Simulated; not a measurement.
Coupled-cluster diagnostics for SnCl(OMe)3 (C3H9ClO3Sn).

Geometry of the singlet (PBE0-D4/def2-SVP):

| atom | x (Å) | y (Å) | z (Å) |
| --- | --- | --- | --- |
| Sn1 | 0.0045 | 0.0138 | 0.0136 |
| Cl2 | -0.5352 | 2.0795 | 0.9857 |
| O3 | 1.7041 | 0.1843 | -0.9458 |
| C4 | 2.8323 | 0.7547 | -0.3272 |
| H5 | 2.6226 | 1.7456 | 0.1157 |
| H6 | 3.6054 | 0.8897 | -1.1005 |
| H7 | 3.2522 | 0.1050 | 0.4620 |
| O8 | -1.4175 | -0.4973 | -1.2338 |
| C9 | -1.8781 | 0.4038 | -2.2123 |
| H10 | -2.1714 | 1.3820 | -1.7888 |
| H11 | -2.7707 | -0.0397 | -2.6819 |
| H12 | -1.1297 | 0.5806 | -3.0057 |
| O13 | 0.1638 | -1.3389 | 1.4222 |
| C14 | -0.8647 | -1.5168 | 2.3672 |
| H15 | -1.1362 | -0.5784 | 2.8848 |
| H16 | -0.5011 | -2.2264 | 3.1275 |
| H17 | -1.7803 | -1.9415 | 1.9173 |

In the def2 sets Sn takes a core potential; there is no spin–orbit coupling. Correlated methods freeze 15 core orbitals; core or outer-core shells of Sn are correlated, in sets that lack core-valence functions.

Question: Estimate the CCSD(T) correlation energy, the shares of MP2 and (T), T1 and the reference's ⟨S²⟩ for: charge 0, singlet, own geometry in def2-SVP; and the rough time on 4 threads of Intel Xeon on a shared host.

Answer: 
| state | basis | correlation (eV) | MP2 share (%) | (T) share (%) | T1 | ⟨S²⟩ (pure) | wall time |
| --- | --- | --- | --- | --- | --- | --- | --- |
| charge 0, singlet, own geometry | def2-SVP | -36.182 | 92.3 | 2.6 | 0.012 | 0.00 (0.00) | 2.7 min |
Customary marks for T1 are 0.02 (closed shells), 0.045 (open shells) and about 0.05 (3d metals). T1 stays under 0.02 throughout.
